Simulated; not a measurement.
Species: Md65+. Configuration: [Kr].

All-electron calculation, Dirac Kohn-Sham, relativistic LDA (MacDonald-Vosko exchange, VWN5 correlation), spin-unpolarised, spherical densities, finite nucleus; Fermi nuclear charge, rms radius 5.89 fm (estimated from 0.836 A^(1/3) + 0.57 fm). Program: a radial shooting solver on a logarithmic mesh with Libxc functionals.

Energy parts (eV):
| part | energy |
|---|---|
| total | -872368.91 |
| kinetic | 1151781.84 |
| electron-nucleus | -2159743.84 |
| Hartree | 143548.98 |
| exchange-correlation | -7955.89 |

Orbitals (lengths in bohr, moments of r in powers of bohr; r(90%) holds 90 % of the orbital's charge):
orbital  occ.  eigenvalue (eV)      <r>  r(90%)
1s1/2       2        -148603.5  0.01188  0.0222
2s1/2       2        -32065.76  0.04887  0.0779
2p1/2       2        -31209.16  0.03897  0.0668
2p3/2       4        -25147.71  0.05038  0.0820
3s1/2       2        -11155.05   0.1262   0.187
3p1/2       2        -10770.37   0.1176   0.178
3p3/2       4        -9286.858   0.1369   0.205
3d3/2       4        -8707.965   0.1170   0.181
3d5/2       6        -8418.699   0.1225   0.188
4s1/2       2        -5361.274   0.2523   0.358
4p1/2       2        -5187.823   0.2465   0.355
4p3/2       4        -4675.768   0.2743   0.392

The highest occupied level is 4p3/2 at -4675.8 eV. Summed over all electrons, <r^2> = 0.9715 bohr^2, which gives a Langevin (diamagnetic) susceptibility term of -0.769 x 10^-6 cm^3/mol.

Run time: the run behind this took 0.08 s (wall time) on one thread (processor not recorded).
